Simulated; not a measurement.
All-electron atom: Rh VIII in [Kr] 4d2 (the NIST ground configuration).

All-electron calculation, scalar-relativistic Kohn-Sham, r2SCAN, spin-polarised, spherical densities, finite nucleus; open shells are filled with parallel spins first (spin-orbit coupling, left out, can overturn this in heavy ions); meta-GGA in the generalised Kohn-Sham scheme; Fermi nuclear charge, rms radius 4.4945 fm. Program: a radial shooting solver on a logarithmic mesh with Libxc functionals.

Energy parts (hartree):
total: -4772.07758
kinetic: 4943.08301
electron-nucleus: -11355.93351
Hartree: 1775.93106
exchange-correlation: -135.15814

Orbitals (lengths in bohr, moments of r in powers of bohr; <r^-3> diverges for s and p1/2; r(max) is where P^2 peaks):
orbital  occ.  eigenvalue (hartree)   r(max)  <r^-3>     <r^2>   <1/r>
1s down     1             -852.6951  0.02118       -  0.001439   47.04
1s up       1             -852.6945  0.02118       -  0.001439   47.04
2s up       1             -127.8484   0.1197       -   0.02372   10.67
2s down     1             -127.8219   0.1197       -   0.02372   10.67
2p up       3             -114.9281  0.09579    3245   0.01870   10.32
2p down     3             -114.9087  0.09578    3246   0.01869   10.32
3s up       1             -26.55291   0.3506       -    0.1734   3.728
3s down     1             -26.54542   0.3507       -    0.1734   3.727
3p up       3             -22.26959   0.3440   568.8    0.1761   3.545
3p down     3             -22.25907   0.3441   568.3    0.1760   3.544
3d up       5             -15.45137   0.2915   76.85    0.1628   3.314
3d down     5             -15.43020   0.2917   76.79    0.1627   3.313
4s up       1              -7.15934   0.8696       -     1.004   1.450
4s down     1              -7.05458   0.8666       -     1.000   1.456
4p up       3              -5.87649   0.9205   101.0     1.158   1.332
4p down     3              -5.76571   0.9179   102.2     1.153   1.338
4d up       2              -3.93864    1.032   10.82     1.562   1.121
4d down     0              -3.81593    1.027   11.02     1.550   1.128
5s up       0              -2.81588    1.900       -     4.354  0.6827
5s down     0              -2.69125    1.909       -     4.482  0.6775
5p up       0              -2.40425    2.094   26.27     5.278  0.6158
5p down     0              -2.28580    2.145   25.11     5.575  0.6002

The highest occupied level is 4d up at -107.18 eV. The electron density at the nucleus is 1.238e+05 e/bohr^3 (large components only). The density falls to 0.001 e/bohr^3 at r = 2.50 bohr. The spin density at the nucleus is -2.805 e/bohr^3 (1s 0.010, 2s -1.482, 3s 1.060, 4s -2.394). For comparison, the ionisation energy in NIST's Atomic Spectra Database is 115 eV (theoretical). In exact Kohn-Sham theory the highest level is minus the ionisation energy, but local and semilocal functionals leave it too shallow, through self-interaction and a potential that decays too fast; potentials with the right tail come closer. Summed over all electrons, <r^2> = 15.25 bohr^2, which gives a Langevin (diamagnetic) susceptibility term of -12.1 x 10^-6 cm^3/mol.

Time and hardware: the calculation behind this needed 0.17 s on one thread of Arm Neoverse V2. The host was shared, so the time is rough.
